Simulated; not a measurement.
Gas-phase electronic energies from the program, PBE0-D4/def2-TZVP geometries. CBS: MP2 limit from def2 TZ/QZ plus the TZ coupled-cluster correction, frozen cores. This one scheme is used for every species. Functionals use def2-TZVPP. Elements past krypton have def2 core potentials. For Sn outer-core shells are correlated without core-valence functions, which leaves a few kJ/mol of doubt a bond. Each species was taken in one conformer, which may not be the lowest.

Reaction (hydrogenolysis of the Sn–F bond): `C[O][Sn]([NH2])([F])[F]` + H₂ → `C[O][SnH]([NH2])[F]` + H–F

```tsv
species	LC-ωPBE energy (Eh)
`C[O][Sn]([NH2])([F])[F]`	-585.15532
H₂	-1.17817
`C[O][SnH]([NH2])[F]`	-485.88029
H–F	-100.44042
```

Work out ΔE.

ΔE = (-485.88029) + (-100.44042) − (-585.15532) − (-1.17817) = 0.01278 Eh = +0.35 eV. CCSD(T)/CBS gives +0.36 eV.

Largest T1 diagnostic among the species: 0.014.

Leaving LDA and LC-ωPBE aside and taking each functional with its dispersion term where it has one, the values, not all of them listed here, spread over 0.19 eV, from PBE-QIDH to BLYP-D4. LDA lies −0.14 eV from PBE without D4. From r2SCAN to r2SCAN0 (25 % exact exchange), in def2-TZVPP and without D4, ΔE moves by −0.11 eV.

Wall-clock times of runs on species here (2 to 11 atoms): BLYP-D4/def2-TZVPP single point (4 runs), 0.1 to 3.5 s each on 2 to 4 threads; PBE0-D4/def2-TZVP vibrational analysis (4 runs), 0.15 to 98 s each on 2 to 4 threads, plus one NVIDIA H100 GPU for one of the runs. The processor was Intel Xeon 6975P-C (where recorded). Some hosts and some GPUs were shared, and the program was a development build.
